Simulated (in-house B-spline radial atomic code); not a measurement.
## Response and correlation of neutral copernicium

Closed shell [Rn] 5f14 6d10 7s2. Computed with an all-electron radial atomic-structure program (B-spline basis): Dirac-Hartree-Fock, relativistic RPA (time-dependent Dirac-Hartree-Fock) for the response and second-order many-body perturbation theory for correlation, no-pair Dirac-Coulomb Hamiltonian, finite nucleus, speed of light scaled by 100 (non-relativistic limit).

Command:
```bash
python run_mb.py task.json out
```
Settings (nuclear radius in fm, box in bohr, cutoff in hartree):
```
basis_form          2
Z                   112
core_configuration  [Rn] 5f14 6d10 7s2
rms_radius          6.07159
mass_number         285
speed_of_light      13703.59991
box_radius          45.0
lmax                7
intervals           66
virtual_cutoff      313600.0
```

Run time, properties included: 28 s on 1 thread of Intel(R) Xeon(R) 6975P-C, on a shared host.

```tsv
multipole (bohr³, bohr⁵, bohr⁷)	uncoupled	coupled RPA
dipole	84.672	?
quadrupole	846.23	1348.4
octupole	22684	33988
```

**Question.** What is the coupled dipole polarisability?

**Answer.** 108.99 atomic units, +29 % against the uncoupled value.

**Question.** Which subshells carry the dipole polarisability?

**Answer.** 7s1/2 102.7 %, 6d5/2 -1.4 %, 6d3/2 -0.9 %.

**Question.** What does the dipole shielding factor come to?

**Answer.** The dipole shielding factor is 0.999, against the exact N/Z = 112/112 = 1.000 of the non-relativistic theorem.

Dipole polarisability at imaginary frequency:

```tsv
u (Eh)	α(iu) (bohr³)
0	109
0.02	106.7
0.05	96.28
0.1	72.39
0.15	52.77
0.2	39.66
0.3	25.44
0.4	18.56
0.5	14.66
0.7	10.38
1	7.182
1.5	4.579
2	3.225
3	1.885
5	0.9139
10	0.3205
```

**Question.** What dispersion coefficients follow for two such atoms?

**Answer.** C6 = (3/π)∫α(iu)²du = 1403 hartree·bohr⁶ and C8 = 100700 hartree·bohr⁸.

Lowest J = 1 odd-parity excitations:

| energy (eV) | oscillator strength | leading channel | weight |
| --- | --- | --- | --- |
| 0.94818 | 6.61e-11 | 7s1/2 → p1/2 | 0.667 |
| 3.5023 | 1.58 | 7s1/2 → p3/2 | 0.655 |
| 4.8755 | 7.99e-10 | 7s1/2 → p1/2 | 0.667 |
| 5.0666 | 0.053 | 7s1/2 → p3/2 | 0.665 |
| 5.6095 | 2.58e-11 | 7s1/2 → p1/2 | 0.667 |
| 5.6786 | 0.00894 | 7s1/2 → p3/2 | 0.666 |

For an outer ns² shell RPA puts the lowest triplet far too low, and second order misses the ns²-np² near-degeneracy.

Second-order correlation energy by the highest angular momentum of the excited pair (hartree): s -0.02467, p -0.2753, d -0.8627, f -1.955, g -2.828, h -1, i -0.4697, k -0.2368.

**Question.** What is the second-order correlation energy at the partial-wave limit?

**Answer.** The listed waves sum to -7.6523 hartree; extrapolating the increments as (l + 1/2)⁻⁴ gives -8.1363 hartree, -1.98 eV per electron.
